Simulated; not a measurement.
Species: H3O4S, SMILES `O=S(O)(O)=[OH+]` (O–S–O–H torsion -40°, O–S–O–H torsion -40°) (charge 1, multiplicity 1).

**Question.** Give a relaxed geometry from PBE0-D3(BJ)/def2-TZVP run with an electronic-structure code.

**Answer.** Several could match; the one computed here: the end point of this relaxation, one of several conformers (outside a Z-matrix the atoms follow the SMILES, hydrogens last).
Z-matrix (Å, degrees):
```
S
O 1 1.4010
O 1 1.5223 2 116.28
H 3 0.9767 1 114.17 2 -39.83
O 1 1.5223 2 116.29 3 -120.00
H 5 0.9767 1 114.17 2 -39.87
O 1 1.5223 2 116.28 3 120.00
H 7 0.9767 1 114.17 2 -39.79
```
